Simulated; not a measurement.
Reactions of CH9AsSi2 (`[SiH3]C[AsH][SiH3]`).

Calculated with an electronic-structure code (gas phase, PBE0-D4/def2-TZVP geometries, no zero-point term in ΔE). CCSD(T)/CBS is the MP2 limit (def2-TZVPP, def2-QZVPP) plus CCSD(T) − MP2 in def2-TZVPP, frozen cores. This one scheme is used for every species. def2 core potentials past Kr. For As, I outer-core shells are correlated without core-valence functions, which leaves a few kJ/mol of doubt a bond. Scalar relativity is left out up to krypton. One conformer a species, not always the lowest.

Problem. Order these by ΔE at CCSD(T)/CBS, lowest first. (Estimate.)
A. `[SiH3]C[AsH][SiH3]` + `O[Si](O)(Cl)Cl` → `O[Si](Cl)(Cl)O[SiH3]` + `[SiH3]C[AsH2]`
B. `[SiH3]C[AsH][SiH3]` + `CC[SiH2]I` → `CC[AsH][SiH3]` + `[SiH3]C[SiH2]I`
C. `[SiH3]C[AsH][SiH3]` + `O[Si]O[SiH3]` → `[SiH3]O[Si]O[SiH3]` + `C[AsH][SiH3]`
D. `[SiH3]C[AsH][SiH3]` + `N=CF` → `F/C=N/[SiH3]` + `C[AsH][SiH3]`

Solution. C (-93.5 kJ/mol), A (-79.0 kJ/mol), D (-45.3 kJ/mol), B (-10.3 kJ/mol).

Largest T1 diagnostic: 0.014, for `O[Si]O[SiH3]`.

Wall times of runs on species here: CCSD(T)/def2-QZVPP single point (2 runs), 14 s to 5.7 min each. They ran on 2 threads of AMD EPYC 7R13 or Arm Neoverse V2, plus one NVIDIA H100 GPU for one of the runs. Shared hosts and GPUs; development build.
